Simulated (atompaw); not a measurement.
**PBE PAW (atompaw) dataset for copper (Cu), scalar-relativistic all-electron reference.**

* Element: Cu (Z = 29)
* Generator: atompaw 4.2.0.5
* Type: PAW
* Functional: PBE
* Relativity: scalar-relativistic
* Frozen core: [Ne] 3s2
* Valence charge: 17
* Reference configuration: 3p6 3d10 4s1 4p0
* Partial waves: 4s (bound): rc 2.45 bohr; 4s channel at 0.55 Ry: rc 2.45 bohr; 3p (bound): rc 1.25 bohr; 4p (bound, empty): rc 1.30 bohr; 3d (bound): rc 1.20 bohr; 3d channel at 0.35 Ry: rc 1.20 bohr
* Local potential: ultrasoft scheme with l = 3 at 1 Ry, radius 2.35 bohr
* Core correction: smooth core density matched at 1.45 bohr
* Augmentation charge: besselshape compensation charge, radius 1.80 bohr; PAW radius 2.45 bohr; waves and projectors: modrrkj vanderbiltortho

All-electron outer shells of the reference configuration (PBE, scalar-relativistic, ld1.x):

| shell | level (eV) | outermost node (bohr) | outermost maximum (bohr) |
| --- | --- | --- | --- |
| 2p | -916.98 | – | 0.16 |
| 3s | -114.70 | 0.29 | 0.61 |
| 3p | -72.14 | 0.26 | 0.62 |
| 3d | -5.04 | – | 0.60 |
| 4s | -4.61 | 0.89 | 2.27 |
| 4p | -0.70 | 0.97 | 3.65 |

(1) Is a potential produced?

Answers

(1) No. atompaw 4.2.0.5 stopped with "atompaw: The overlap operator has at least one negative eigenvalue!": the overlap operator built from these waves and projectors is not positive definite.

Run time: the atompaw run behind this lasted 4.1 s of wall time on one thread (processor not recorded).
